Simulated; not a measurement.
Reactions of CH$_{6}$BClSi, SMILES `B[SiH](C)Cl`.

Gas-phase electronic energies from the program, PBE0-D4/def2-TZVP geometries. CCSD(T)/CBS is the MP2 limit (def2-TZVPP, def2-QZVPP) plus CCSD(T) − MP2 in def2-TZVPP, frozen cores. This one scheme is used for every species. Functionals use def2-TZVPP. Triplets are unrestricted, without spin–orbit coupling. def2 core potentials past Kr. For Br, Ga, Sb, Sn outer-core shells are correlated without core-valence functions, which leaves a few kJ/mol of doubt a bond. Scalar relativity is left out up to krypton. Each species was taken in one conformer, which may not be the lowest. Close contacts that the SMILES don't draw, and that count in the energies: H···Al 1.92 Å in `B[S][Al]([F])[F]`.

| reaction | CCSD(T)/CBS(def2) (eV) |
| --- | --- |
| `B[SiH](C)Cl` + `[CH3][Al]([NH2])[Br]` → `[BH2][Al]([CH3])[NH2]` + `C[SiH](Cl)Br` | 0.85 |
| `B[SiH](C)Cl` + `[F][Al]([F])[SH]` → `B[S][Al]([F])[F]` + `C[SiH2]Cl` | -1.28 |
| `B[SiH](C)Cl` + H₂ → `B[SiH2]C` + HCl | 0.86 |
| `B[SiH](C)Cl` + `C=[C]([AlH2])[SnH3]` → `C[SiH]([AlH2])Cl` + `B[C](=C)[SnH3]` | ? |
| `B[SiH](C)Cl` + `[SiH3][GaH][Cl]` → `B[SiH]([SiH3])Cl` + `[CH3][GaH][Cl]` | 0.19 |
| `B[SiH](C)Cl` → `B[SiH2]Cl` + `[CH2]` (triplet) | 5.00 |
| `B[SiH](C)Cl` + `C#C` → `B[SiH](C)C#C` + HCl | 0.63 |
| `B[SiH](C)Cl` → `BC[SiH2]Cl` | ? |
| `B[SiH](C)Cl` + `[SbH3]` → `C[SiH](Cl)[SbH2]` + BH₃ | ? |

Question: Fill in the missing values. (Estimate.)

Answer: The calculation gave: `B[SiH](C)Cl` + `C=[C]([AlH2])[SnH3]` → `C[SiH]([AlH2])Cl` + `B[C](=C)[SnH3]`: -0.30 eV; `B[SiH](C)Cl` → `BC[SiH2]Cl`: -0.43 eV; `B[SiH](C)Cl` + `[SbH3]` → `C[SiH](Cl)[SbH2]` + BH₃: -0.60 eV.

Largest T1 diagnostic: 0.015, for `B[S][Al]([F])[F]`.

Wall-clock times of runs on species here (2 to 12 atoms): PBE0-D4/def2-TZVPP single point (24 runs), 0.05 to 5.5 s each; PBE0-D4/def2-TZVP relaxation (24 runs), 0.15 to 86 s each; MP2/def2-QZVPP single point (17 runs), 5.5 to 32 s each; PBE0-D4/def2-TZVP vibrational analysis (21 runs), 0.15 s to 3.5 min each. They ran on 2 to 4 threads of various AMD EPYC, Arm Neoverse and Intel Xeon processors (where recorded). Some hosts were shared, so the times are rough. The program was a development build.
